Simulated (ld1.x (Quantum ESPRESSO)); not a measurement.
**PBE PAW dataset for Ni, scalar-relativistic all-electron reference.**

nickel, PAW, made with ld1.x (Quantum ESPRESSO) 7.5 (PBE, scalar-relativistic). Core [Ne], reference 3s2 3p6 3d8.5 4s1.5 4p0. Waves: 3s (bound): rcut 1.00, rcutus 1.15 bohr; 4s (bound): rcut 1.00, rcutus 1.15 bohr; 3p (bound): rcut 1.10, rcutus 1.45 bohr; 4p (bound, empty): rcut 1.10, rcutus 1.45 bohr; 3d (bound): rcut 1.40, rcutus 1.50 bohr; 3d channel at -0.05 Ry: rcut 1.40, rcutus 1.50 bohr; 4f channel at 0.35 Ry: rcut 0.80, rcutus 1.15 bohr; 4f channel at 1.65 Ry: rcut 0.80, rcutus 1.15 bohr. Local part: all-electron potential smoothed inside 1.15 bohr (lloc = -1). Core correction: Bessel-smoothed model core, default radius (core density twice the valence density). Augmentation charge: BESSEL, radius 0.70 bohr.

All-electron outer shells of the reference configuration (PBE, scalar-relativistic, ld1.x):

```
shell  level (eV)  outermost node (bohr)  outermost maximum (bohr)
   2s     -978.81                   0.07                      0.21
   2p     -841.69                      –                      0.16
   3s     -108.34                   0.30                      0.64
   3p      -68.74                   0.27                      0.65
   3d       -6.58                      –                      0.63
   4s       -5.04                   0.92                      2.29
   4p       -0.97                   1.01                      3.42
```

(1) Is the overlap operator S = 1 + Σ q|β⟩⟨β| positive definite (Bessel basis up to 400 Ry)?

(2) Tests: 3s2 3p6 3d8 4s2 4p0; 3s2 3p6 3d8 4s1 4p0; 3s2 3p6 3d8 4s0 4p0; 3s2 3p6 3d8 4s1 4p1; 3s2 3p6 3d7 4s2 4p0; 3s2 3p6 3d8 4s0 4p2; 3s2 3p5 3d8 4s2 4p0. Which has the largest error in its energy relative to the reference configuration, and how large is it?

Answers

(1) No: its lowest eigenvalue is -0.677, in the p channel, so the generalised eigenproblem breaks down once the basis is large enough.

(2) 3s2 3p6 3d8 4s0 4p2, with +73 meV (all-electron minus pseudo) on +10.69 eV.

The ghost test of this file was not conclusive. Its overlap operator is not positive definite in a basis up to 400 Ry (lowest eigenvalue p -0.68), so the file is unfit for use: the generalised eigenproblem breaks down once the basis is large enough, and its test numbers describe a broken file.

Time and hardware: the run behind this needed 3.1 s (wall time) on one thread (processor not recorded).
